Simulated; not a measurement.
**Which is lower?**

The two ends of one reaction step of C₂H₁₀F₂Si, closed shell (PBE0-D4/def2-TZVP).

A:

```json
{"atom": "Si1", "x (Å)": "-1.4394", "y (Å)": "0.0396", "z (Å)": "-0.7377"}
{"atom": "C2", "x (Å)": "0.0894", "y (Å)": "-1.0613", "z (Å)": "-0.7670"}
{"atom": "H3", "x (Å)": "-2.6461", "y (Å)": "-0.8265", "z (Å)": "-0.6218"}
{"atom": "H4", "x (Å)": "-1.5172", "y (Å)": "0.7605", "z (Å)": "-2.0381"}
{"atom": "C5", "x (Å)": "-1.3457", "y (Å)": "1.2405", "z (Å)": "0.6859"}
{"atom": "H6", "x (Å)": "2.6197", "y (Å)": "0.4951", "z (Å)": "0.9651"}
{"atom": "F7", "x (Å)": "2.2803", "y (Å)": "1.3584", "z (Å)": "0.8817"}
{"atom": "H8", "x (Å)": "2.0064", "y (Å)": "-1.4209", "z (Å)": "0.2349"}
{"atom": "F9", "x (Å)": "2.7661", "y (Å)": "-1.2462", "z (Å)": "0.7490"}
{"atom": "H10", "x (Å)": "0.9568", "y (Å)": "-0.4134", "z (Å)": "-0.9307"}
{"atom": "H11", "x (Å)": "0.1549", "y (Å)": "-1.5870", "z (Å)": "0.1931"}
{"atom": "H12", "x (Å)": "0.0468", "y (Å)": "-1.8019", "z (Å)": "-1.5671"}
{"atom": "H13", "x (Å)": "-2.1810", "y (Å)": "1.9438", "z (Å)": "0.6612"}
{"atom": "H14", "x (Å)": "-0.4122", "y (Å)": "1.8074", "z (Å)": "0.6497"}
{"atom": "H15", "x (Å)": "-1.3788", "y (Å)": "0.7119", "z (Å)": "1.6419"}
```

B:

| atom | x (Å) | y (Å) | z (Å) |
| --- | --- | --- | --- |
| Si1 | -0.8523 | 1.3865 | -0.7139 |
| C2 | 0.6881 | -2.2300 | -0.4509 |
| H3 | -1.4555 | 0.3952 | -1.6351 |
| H4 | -1.2735 | 2.7584 | -1.0851 |
| C5 | -1.1652 | 1.0014 | 1.0655 |
| H6 | 1.9099 | 0.8870 | 0.2593 |
| F7 | 0.7529 | 1.3300 | -0.9762 |
| H8 | 1.2661 | -1.6840 | 0.2944 |
| F9 | 2.3489 | 0.6363 | 1.0403 |
| H10 | 1.0938 | -3.2356 | -0.5576 |
| H11 | -0.3544 | -2.2975 | -0.1384 |
| H12 | 0.7485 | -1.7149 | -1.4096 |
| H13 | -2.2380 | 1.0498 | 1.2729 |
| H14 | -0.6586 | 1.7174 | 1.7162 |
| H15 | -0.8110 | 0.0000 | 1.3181 |

Program: an electronic-structure code. Basis: def2-TZVPP. Cores are frozen in the correlated methods. B3LYP uses VWN-RPA correlation.

(1) Which structure is lower at CCSD(T), and by how much? (To be estimated.)

The T1 diagnostic stays at or below 0.010.

Results:

(1) Computed: B, by 1.429 eV (electronic energy, against the other). By their contacts, A is a complex of C₂H₈Si (C[SiH2]C) + HF + HF and B is a complex of CH₅FSi ([CH3][SiH2][F]) + CH₄ + HF.

All methods give the same order:

```
      method  E(B) − E(A) (eV)
       SPW92            -1.177
      PBE-D4            -1.299
     BLYP-D4            -1.469
   r2SCAN-D4            -1.446
      B97M-V            -1.513
     PBE0-D4            -1.338
    B3LYP-D4            -1.494
  r2SCAN0-D4            -1.443
    BHLYP-D4            -1.564
CAM-B3LYP-D4            -1.519
     wB97X-V            -1.461
     wB97M-V            -1.440
      B2PLYP            -1.497
    PBE-QIDH            -1.386
  RPA on PBE            -1.460
          HF            -1.730
         MP2            -1.425
        CCSD            -1.470
     CCSD(T)            -1.429
```

Labels in which every atom is bracketed show which atoms are joined, not bond orders.

For scale, one of the runs: CCSD(T)/def2-TZVPP, 306 basis functions, launched by `dft run in.yaml --threads 8 --pin off --events-out ev --progress --plain --max-ram 19148MiB`. Time: 4.2 min of wall clock on 8 CPU threads of an Intel Xeon; the host was shared. Peak host memory: 11 GiB.
